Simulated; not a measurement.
Caution: the restricted solution is unstable towards spin-unrestricted or complex orbitals, so a lower solution exists and this singlet may not be the ground state.  By single points with B3LYP-D3(BJ)/def2-SVP this is an excited spin state. Its broken-symmetry solution at this geometry lies 0.29 eV above the relaxed state of multiplicity 3.

B3LYP has the VWN-RPA correlation part, as in Gaussian. 

Neutral carbon vacancy in a hydrogen-terminated nanodiamond cluster, C34H36. Z-matrix (Å, degrees):
```
C
C 1 1.5055
H 2 1.1220 1 109.42
C 1 1.5055 2 116.68 3 59.89
H 4 1.1220 1 109.42 2 -59.89
C 4 1.5356 5 108.70 1 -117.56
H 6 1.1118 4 110.59 5 -58.11
C 2 1.5356 3 108.70 1 117.56
H 8 1.1118 2 110.59 3 58.11
C 8 1.5356 9 110.59 2 -116.60
H 10 1.1220 8 108.70 9 -58.11
C 10 1.5055 11 109.42 8 117.56
C 12 1.5055 10 116.68 11 -59.89
H 13 1.1220 12 109.42 10 59.89
C 8 1.5454 9 110.01 10 -121.70
H 15 1.1110 8 109.60 9 58.41
H 15 1.1110 16 106.73 8 118.62
C 2 1.5464 3 108.29 1 -119.03
H 18 1.1121 2 108.10 3 -63.96
C 18 1.5261 19 109.92 2 -122.93
H 20 1.1116 18 110.76 19 63.95
H 20 1.1118 21 107.24 18 120.12
C 20 1.5265 21 109.93 22 120.56
H 23 1.1119 20 109.77 21 -52.79
C 23 1.5326 24 107.68 20 -118.89
H 25 1.1223 23 105.81 24 58.73
C 25 1.5326 26 105.81 1 -122.33
H 27 1.1119 25 107.68 26 -58.73
C 27 1.5265 28 109.77 25 -118.89
H 29 1.1116 27 109.93 28 52.79
H 29 1.1118 30 107.24 27 120.56
C 29 1.5261 30 110.76 31 120.12
H 32 1.1121 29 109.92 30 -63.95
C 32 1.5374 33 107.65 4 -118.58
H 34 1.1249 32 105.92 33 -54.06
C 34 1.5348 35 102.73 32 122.56
C 36 1.4907 34 115.44 35 -72.59
H 37 1.1259 36 109.63 34 74.26
C 36 1.4907 37 119.00 38 -69.61
H 39 1.1259 36 109.63 37 69.61
C 18 1.5374 19 107.65 2 118.58
H 41 1.1249 18 105.92 19 54.06
C 41 1.5348 42 102.73 18 -122.56
C 43 1.4907 41 115.44 42 -72.58
H 44 1.1259 43 109.63 41 74.26
C 43 1.4907 44 119.00 45 -69.61
H 46 1.1259 43 109.63 44 69.61
C 41 1.5374 42 105.92 43 -122.56
H 48 1.1121 41 107.65 42 -54.06
C 48 1.5261 49 109.92 41 -118.49
H 50 1.1116 48 110.76 49 -63.95
H 50 1.1118 51 107.24 48 -120.12
C 50 1.5265 51 109.93 52 -120.56
H 53 1.1119 50 109.77 51 52.79
C 53 1.5326 54 107.68 44 -117.59
H 55 1.1223 53 105.81 54 -58.73
C 55 1.5326 56 105.81 12 122.33
H 57 1.1119 55 107.68 56 58.73
C 57 1.5265 58 109.77 55 118.89
H 59 1.1116 57 109.93 58 -52.79
H 59 1.1118 60 107.24 57 -120.56
C 59 1.5261 60 110.76 61 -120.12
H 62 1.1121 59 109.92 60 63.95
C 37 1.5453 38 106.79 36 -120.00
H 64 1.1122 37 108.95 38 -52.76
C 64 1.5389 65 109.72 37 -120.34
H 66 1.1108 64 109.88 65 58.61
H 66 1.1108 67 106.79 64 119.13
C 66 1.5389 67 109.88 68 119.13
H 69 1.1122 66 109.72 67 -58.61
```
Charge 0, multiplicity 1.

Q: Give the HOMO, LUMO, HOMO–LUMO gap, total energy, fall of the energy when the singlet is solved spin-unrestricted, dipole moment and <S²> of the broken-symmetry singlet at the level B3LYP-D3(BJ)/def2-SVP // PBE-D3(BJ)/def2-SVP.

A: 
The HOMO comes out as -3.45 eV, the LUMO comes out as -1.60 eV and the HOMO–LUMO gap is 1.84 eV. The total energy comes out as -1316.4634 Ha and the fall of the energy when the singlet is solved spin-unrestricted comes out as 0.463 eV. The dipole moment comes out as 0.09 D and the <S²> of the broken-symmetry singlet is 0.864.
